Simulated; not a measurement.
The same group exchange along the group O, S, Se.

Calculated with an electronic-structure code (gas phase, PBE0-D4/def2-TZVP geometries, no zero-point term in ΔE). CCSD(T)/CBS adds triple-zeta CCSD(T) − MP2 to the extrapolated MP2 energy (def2 sets, frozen cores). DFT in def2-TZVPP. B3LYP here is the variant with VWN-RPA as its local correlation; programs differ in this. For Se outer-core shells are correlated without core-valence functions, which leaves a few kJ/mol of doubt a bond. Scalar relativity is left out up to krypton. One conformer a species, not always the lowest.

```json
{"reaction": "`C=C(O)[SiH3]` + `CC[SiH3]` → `CC[SiH2]O` + `C=C[SiH3]`", "CCSD(T)/CBS(def2) (kJ/mol)": "?"}
{"reaction": "`C=C([SiH3])S` + `CC[SiH3]` → `CC[SiH2]S` + `C=C[SiH3]`", "CCSD(T)/CBS(def2) (kJ/mol)": "-99"}
{"reaction": "`C=C([SiH3])[SeH]` + `CC[SiH3]` → `CC[SiH2][SeH]` + `C=C[SiH3]`", "CCSD(T)/CBS(def2) (kJ/mol)": "-100"}
```

Q: Fill in the missing values. (Best estimate.)

A: The calculation gave: `C=C(O)[SiH3]` + `CC[SiH3]` → `CC[SiH2]O` + `C=C[SiH3]`: -163.0 kJ/mol.

Largest T1 diagnostic: 0.013, for `C=C(O)[SiH3]`.

Wall times of runs on species here (9 to 12 atoms): PBE0-D4/def2-TZVPP single point (8 runs), 1.3 to 6 s each; PBE0-D4/def2-TZVP vibrational analysis (6 runs), 65 s to 2.9 min each. They ran on 2 to 4 threads of various Arm Neoverse and Intel Xeon processors (where recorded). Some hosts were shared, and the program was a development build.
